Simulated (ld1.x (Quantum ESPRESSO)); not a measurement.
Pseudopotential generation for Os: RRKJ, PBEsol, scalar-relativistic.

```json
{"Element": "Os", "Generator": "ld1.x (Quantum ESPRESSO) 7.5", "Type": "norm-conserving RRKJ (Kleinman–Bylander form)", "Functional": "PBEsol", "Relativity": "scalar-relativistic", "Frozen core": "[Kr] 4d10 4f14", "Valence charge": "16", "Reference configuration": "5s2 5p6 5d6.5 6s1.5 6p0", "Partial waves": "5s (bound): rc 1.65 bohr; 5p (bound): rc 1.20 bohr; 5d (bound): rc 1.70 bohr", "Local potential": "all-electron potential smoothed inside 1.50 bohr (lloc = -1)", "Core correction": "a·sin(br)/r model core, default radius (core density twice the valence density)"}
```

Occupied shells without a wave of their own: 6s. They enter only through the test configuration that unscreens the potential, and ld1.x also counts them in the model core charge.

All-electron outer shells of the reference configuration (PBEsol, scalar-relativistic, ld1.x):

```json
{"shell": "4d", "level (eV)": "-271.43", "outermost node (bohr)": "0.21", "outermost maximum (bohr)": "0.44"}
{"shell": "5s", "level (eV)": "-90.38", "outermost node (bohr)": "0.51", "outermost maximum (bohr)": "0.91"}
{"shell": "4f", "level (eV)": "-50.76", "outermost node (bohr)": "–", "outermost maximum (bohr)": "0.40"}
{"shell": "5p", "level (eV)": "-49.72", "outermost node (bohr)": "0.55", "outermost maximum (bohr)": "1.03"}
{"shell": "6s", "level (eV)": "-5.82", "outermost node (bohr)": "1.21", "outermost maximum (bohr)": "2.51"}
{"shell": "5d", "level (eV)": "-5.48", "outermost node (bohr)": "0.60", "outermost maximum (bohr)": "1.36"}
{"shell": "6p", "level (eV)": "-1.08", "outermost node (bohr)": "1.44", "outermost maximum (bohr)": "3.60"}
```

(1) Is a potential produced?

## Answers

(1) No. ld1.x (Quantum ESPRESSO) 7.5 stopped with "compute_phi: phi has nodes before r_c": the RRKJ expansion in Bessel functions gave a pseudo-wave with a node inside its radius. Before that it printed "This function has    1 nodes for 0 < r <    1.214".

Run time: the calculation behind this lasted 0.63 s of wall time on one thread (processor not recorded).
